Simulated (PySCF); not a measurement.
Telling isomers of C₃H₉FSi₂ apart by NMR

[PySCF 2.14.0 with density-fitted response routines: coordinates at the GFN2-xTB level; PBE0/pcSseg-1 with gauge-including orbitals; single conformer; fast rotation and ring inversion assumed for equivalent nuclei; no relativistic terms; no solvent model]

Scale: ¹H and ¹³C against TMS (reference shieldings calculated alike). Splittings of carbon signals by F and P are missing where no couplings were computed. Where no couplings were computed, multiplicities follow the n + 1 count of equivalent neighbours, and m marks all less simple cases (inequivalent or close neighbours, rings, F or P nearby). Shifts are as computed. Against solution values, carbons near 30 ppm lie about +3 ppm off and those near 130 ppm about +5 ppm. Of 1211 compounds with measured shifts, 218 miss one by over three times the rms of a fit or turn the order of signals round; such compounds aren't used in these exercises.

(1) Tabulate the signals of `F/C=C(\[SiH3])C[SiH3]`, `FC/C([SiH3])=C\[SiH3]` and their relative energies.

(2) What is the quickest way to tell F/C=C(\[SiH3])C[SiH3] from FC/C([SiH3])=C\[SiH3]?

Results:

(1) 
```tsv
SMILES	carbon types	δC	δH	E rel. (kcal/mol)
F/C=C(\[SiH3])C[SiH3]	1×C 1×CH 1×CH2	164.4, 115.3, 14.7	7.22 (m, 1H), 4.25 (s, 3H), 3.85 (t, 3H), 1.71 (q, 2H)	0.0
FC/C([SiH3])=C\[SiH3]	1×C 1×CH 1×CH2	174.7, 136.8, 89.7	6.79 (m, 1H), 5.47 (m, 2H), 4.27 (s, 3H), 4.00 (d, 3H)	4.2
```

Energies are electronic energies at PBE0/pcSseg-1 on these geometries, without zero-point or thermal terms, each for the one conformer computed, which needn't be the lowest.

(2) Both give the same number of carbon signals, with the same numbers of each carbon type, so the positions decide. The first has an allylic sp3 CH2 bonded to Si at 14.7 ppm, the second an allylic sp3 CH2 bonded to F at 89.7 ppm. Their most deshielded carbons lie at 164.4 and 174.7 ppm. In the proton spectra the most deshielded non-exchanging signals are 7.22 (m, 1H) and 6.79 (m, 1H).

Of two timed runs behind this (PBE0/pcSseg-1 NMR shielding; inputs of 15 atoms), the shorter needed 28 s of wall time and the longer 54 s, on one thread of Arm Neoverse V1 (where recorded). Some hosts were shared with other jobs, which can slow a run.
